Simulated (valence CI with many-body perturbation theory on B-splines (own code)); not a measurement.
# Cf84+: calculated level list

Level of theory: configuration interaction combined with many-body perturbation theory (CI+MBPT): four valence electrons over a frozen Dirac-Fock core [Ne], radial functions for each j: 11 s, 11 p, 9 d, 7 f, 5 g, 2 h, 1 i, with the one-electron correlation potential Σ1, the two-electron term Σ2, the three-electron term Σ3, Breit, model QED; selected CI, second order for the rest (own B-spline code, finite nucleus).

The last digits are not significant, and no measured levels were compared; by estimate large intervals hold to a few tenths of a per cent, small ones and those within an open d or f shell to about a per cent.

Levels 1 to 45 of 77, with energies above the lowest level, (3s^2 3p1/2^2) J=0. "Leading %" is the weight of the configuration and term that name the level; weights of strongly mixed levels are sums over their largest components and can fall short. In the jj column 3d3/2^4 stands for four electrons in 3d with j = 3/2.

```tsv
No.	Configuration	Term	J	E (Ry)	Leading %	Second component	Leading jj
1	3s2 3p2	3P	0	0.00	67	32 % 3s2 3p2 1S	3s^2 3p1/2^2 (100 %)
2	3s2 3p2	3P	1	105.11	100		3s^2 3p1/2 3p3/2 (100 %)
3	3s2 3p2	1D	2	106.00	66	34 % 3s2 3p2 3P	3s^2 3p1/2 3p3/2 (100 %)
4	3s 3p3	3P°	2	125.24	48	24 % 3s 3p3 5S°	3s 3p1/2^2 3p3/2 (97 %)
5	3s 3p3	1P°	1	127.57	22	21 % 3s 3p3 3D°	3s 3p1/2^2 3p3/2 (71 %)
6	3s2 3p 3d	3F°	2	128.23	74	19 % 3s2 3p 3d 1D°	3s^2 3p1/2 3d3/2 (98 %)
7	3s2 3p 3d	3D°	1	133.72	36	23 % 3s2 3p 3d 1P°	3s^2 3p1/2 3d3/2 (71 %)
8	3s 3p2 3d	3D	1	148.87	48	34 % 3s 3p2 3d 5F	3s 3p1/2^2 3d3/2 (100 %)
9	3s 3p2 3d	3D	2	149.70	30	15 % 3s 3p2 3d 3F	3s 3p1/2^2 3d3/2 (100 %)
10	3s2 3p 3d	3P°	2	152.16	47	35 % 3s2 3p 3d 3D°	3s^2 3p1/2 3d5/2 (99 %)
11	3s2 3p 3d	3F°	3	152.42	47	31 % 3s2 3p 3d 1F°	3s^2 3p1/2 3d5/2 (100 %)
12	3s 3p2 3d	3D	3	172.33	39	17 % 3s 3p2 3d 5D	3s 3p1/2^2 3d5/2 (100 %)
13	3s 3p2 3d	3D	2	173.87	26	24 % 3s 3p2 3d 3F	3s 3p1/2^2 3d5/2 (99 %)
14	3s2 3p2	3P	2	212.00	65	34 % 3s2 3p2 1D	3s^2 3p3/2^2 (99 %)
15	3s2 3p2	1S	0	214.13	67	32 % 3s2 3p2 3P	3s^2 3p3/2^2 (99 %)
16	3s 3p3	3D°	2	229.05	49	44 % 3s 3p3 5S°	3s 3p1/2 3p3/2^2 (94 %)
17	3s 3p3	3D°	3	231.16	95		3s 3p1/2 3p3/2^2 (95 %)
18	3s 3p3	3P°	0	231.97	78	22 % 3s2 3p 3d 3P°	3s 3p1/2 3p3/2^2 (78 %)
19	3s 3p3	1D°	2	233.28	46	20 % 3s2 3p 3d 3D°	3s 3p1/2 3p3/2^2 (60 %)
20	3s 3p3	3P°	1	233.61	24	18 % 3s 3p3 3S°	3s 3p1/2 3p3/2^2 (69 %)
21	3s 3p3	3P°	1	235.20	34	26 % 3s 3p3 3S°	3s 3p1/2 3p3/2^2 (99 %)
22	3s2 3p 3d	3F°	3	237.37	48	38 % 3s2 3p 3d 1F°	3s^2 3p3/2 3d3/2 (95 %)
23	3s2 3p 3d	3P°	1	238.57	37	28 % 3s2 3p 3d 3D°	3s^2 3p3/2 3d3/2 (69 %)
24	3s2 3p 3d	3P°	0	238.57	78	22 % 3s 3p3 3P°	3s^2 3p3/2 3d3/2 (78 %)
25	3s 3p3	1D°	2	238.77	31	30 % 3s2 3p 3d 3D°	3s^2 3p3/2 3d3/2 (55 %)
26	3s 3p2 3d	5F	2	251.01	35	15 % 3s 3p2 3d 3F	3s 3p1/2 3p3/2 3d3/2 (88 %)
27	3s 3p2 3d	5D	0	251.51	77	14 % 3s 3p2 3d 3P	3s 3p1/2 3p3/2 3d3/2 (97 %)
28	3s 3p2 3d	5D	1	251.73	48	24 % 3s 3p2 3d 5F	3s 3p1/2 3p3/2 3d3/2 (100 %)
29	3s 3p2 3d	5F	3	252.35	40	36 % 3s 3p2 3d 3F	3s 3p1/2 3p3/2 3d3/2 (99 %)
30	3p4	3P	2	254.12	34	17 % 3p4 1D	3p1/2^2 3p3/2^2 (50 %)
31	3s 3p2 3d	3G	4	254.20	33	22 % 3s 3p2 3d 1G	3s 3p1/2 3p3/2 3d3/2 (99 %)
32	3s 3p2 3d	3F	2	255.49	49	11 % 3s2 3d2 3F	3s 3p1/2 3p3/2 3d3/2 (83 %)
33	3p4	1S	0	255.81	38	20 % 3p4 3P	3p1/2^2 3p3/2^2 (58 %)
34	3s 3p2 3d	3D	3	256.53	29	21 % 3s 3p2 3d 1F	3s 3p1/2 3p3/2 3d3/2 (99 %)
35	3s2 3p 3d	3F°	4	256.64	99		3s^2 3p3/2 3d5/2 (99 %)
36	3s 3p2 3d	3P	1	257.07	27	20 % 3s 3p2 3d 5P	3s 3p1/2 3p3/2 3d3/2 (99 %)
37	3s 3p2 3d	3G	3	257.33	33	19 % 3s 3p2 3d 3F	3s 3p1/2 3p3/2 3d3/2 (99 %)
38	3s 3p2 3d	3D	1	257.46	46	13 % 3s 3p2 3d 5P	3s 3p1/2 3p3/2 3d3/2 (99 %)
39	3s2 3p 3d	1D°	2	257.79	44	43 % 3s2 3p 3d 3P°	3s^2 3p3/2 3d5/2 (99 %)
40	3s 3p2 3d	3D	2	257.82	18	13 % 3s 3p2 3d 5P	3s 3p1/2 3p3/2 3d3/2 (80 %)
41	3s2 3p 3d	3D°	3	259.78	67	30 % 3s2 3p 3d 1F°	3s^2 3p3/2 3d5/2 (98 %)
42	3s2 3d2	3F	2	260.12	21	21 % 3s 3p2 3d 3F	3s 3p1/2 3p3/2 3d3/2 (54 %)
43	3s 3p2 3d	3D	1	260.56	37	27 % 3s 3p2 3d 1P	3s 3p1/2 3p3/2 3d3/2 (99 %)
44	3s2 3d2	3P	0	260.92	24	21 % 3p4 1S	3s^2 3d3/2^2 (36 %)
45	3s2 3p 3d	1P°	1	260.99	61	27 % 3s2 3p 3d 3P°	3s^2 3p3/2 3d5/2 (98 %)
```

The ionisation energy to 3s2 3p 2P°_1/2 of the next ion comes out as 13450 eV (NIST: 13450 ± 200 eV (theoretical)). All 77 levels together are meant to be complete up to 290.09 Ry.

Cost: the run behind this took 3.1 min (wall time) on one thread of Intel Xeon 6975P-C (Granite Rapids). The host was shared, so the time is rough.
